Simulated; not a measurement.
Reactions of `NC[SiH](O)O`.

Gas-phase electronic energies from the program, PBE0-D4/def2-TZVP geometries. CCSD(T)/CBS adds triple-zeta CCSD(T) − MP2 to the extrapolated MP2 energy (def2 sets, frozen cores). This one scheme is used for every species, atoms too. Functionals use def2-TZVPP. B3LYP here is the variant with VWN-RPA as its local correlation; programs differ in this. No spin–orbit coupling; open shells (•) take unrestricted orbitals. Spin–orbit coupling would lower the free atoms: a little for C, O, Si. Bonds to Br are less sure, by a few kJ/mol each and by 10 to 20 or more in all where they break to atoms, as the def2 sets lack core-valence functions. Scalar relativity is left out up to krypton. Each species was taken in one conformer, which may not be the lowest.

```json
{"reaction": "`NC[SiH](O)O` + NH₃ → `NC[SiH](N)O` + H₂O", "B2PLYP (kcal/mol)": "11.4", "B3LYP-D4 (kcal/mol)": "10.7", "PBE-D4 (kcal/mol)": "10.4", "HF/CBS(def2) (kcal/mol)": "11.6"}
{"reaction": "`NC[SiH](O)O` → CH₃NH₂ + `O[Si]O`", "B2PLYP (kcal/mol)": "27.6", "B3LYP-D4 (kcal/mol)": "28.2", "PBE-D4 (kcal/mol)": "28.6", "HF/CBS(def2) (kcal/mol)": "27.7"}
{"reaction": "`NC[SiH](O)O` + H₂S → `O[SiH](O)S` + CH₃NH₂", "B2PLYP (kcal/mol)": "-16.7", "B3LYP-D4 (kcal/mol)": "-16.2", "PBE-D4 (kcal/mol)": "-16.3", "HF/CBS(def2) (kcal/mol)": "-18.4"}
{"reaction": "`NC[SiH](O)O` → `[CH2]` (triplet) + `N[SiH](O)O`", "B2PLYP (kcal/mol)": "73.6", "B3LYP-D4 (kcal/mol)": "75.1", "PBE-D4 (kcal/mol)": "80.3", "HF/CBS(def2) (kcal/mol)": "38.7"}
{"reaction": "`NC[SiH](O)O` → `NC(O)O[SiH3]`", "B2PLYP (kcal/mol)": "46.3", "B3LYP-D4 (kcal/mol)": "45.4", "PBE-D4 (kcal/mol)": "44.7", "HF/CBS(def2) (kcal/mol)": "42.7"}
{"reaction": "`NC[SiH](O)O` + HBr → `NC[SiH](O)Br` + H₂O", "B2PLYP (kcal/mol)": "2.1", "B3LYP-D4 (kcal/mol)": "1.1", "PBE-D4 (kcal/mol)": "-1.1", "HF/CBS(def2) (kcal/mol)": "3.2"}
{"reaction": "`NC[SiH](O)O` → C• + 7 H• + N• + 2 O• + Si•", "B2PLYP (kcal/mol)": "1061.9", "B3LYP-D4 (kcal/mol)": "1072.4", "PBE-D4 (kcal/mol)": "1089.3", "HF/CBS(def2) (kcal/mol)": "756.1"}
{"reaction": "`NC[SiH](O)O` + `C=CO[SiH2]F` → `O[SiH](O)O[SiH2]F` + `C=CCN`", "B2PLYP (kcal/mol)": "-41.9", "B3LYP-D4 (kcal/mol)": "-40.4", "PBE-D4 (kcal/mol)": "-35.9", "HF/CBS(def2) (kcal/mol)": "-48.2"}
{"reaction": "`NC[SiH](O)O` → `CO[SiH](N)O`", "B2PLYP (kcal/mol)": "-15.4", "B3LYP-D4 (kcal/mol)": "-15.3", "PBE-D4 (kcal/mol)": "-12.1", "HF/CBS(def2) (kcal/mol)": "-19.8"}
{"reaction": "`NC[SiH](O)O` + H₂ → `NC[SiH2]O` + H₂O", "B2PLYP (kcal/mol)": "22.3", "B3LYP-D4 (kcal/mol)": "22.5", "PBE-D4 (kcal/mol)": "21.2", "HF/CBS(def2) (kcal/mol)": "20.4"}
```

(1) Give the CCSD(T)/CBS values in the same order. (Estimate.)

Largest T1 diagnostic: 0.015, for `O[Si]O`.

Results:

(1) Computed: 10.2, 30.6, -16.3, 75.8, 47.9, 0.2, 1077.9, -43.0, -14.3, 22.0 kcal/mol.

Wall times of runs on species here (2 to 13 atoms): PBE-D4/def2-TZVPP single point (19 runs), 0.1 to 4.7 s each on 2 to 4 threads; PBE0-D4/def2-TZVPP single point (19 runs), 0.05 to 6.5 s each on 2 to 4 threads; B3LYP-D4/def2-TZVPP single point (19 runs), 0.1 to 10 s each on 2 to 4 threads; CCSD(T)/def2-TZVPP single point (19 runs), 0.1 s to 16 min each on 2 to 4 threads, plus one NVIDIA H100 GPU for 2 of the runs; PBE0-D4/def2-TZVP relaxation (19 runs), 0.15 to 51 s each on 2 to 4 threads, plus one NVIDIA H100 GPU for one of the runs; PBE0-D4/def2-TZVP vibrational analysis (14 runs), 0.15 s to 2.9 min each on 2 to 4 threads. They ran on various AMD EPYC and Arm Neoverse processors (where recorded). Some hosts and some GPUs were shared, and the program was a development build.
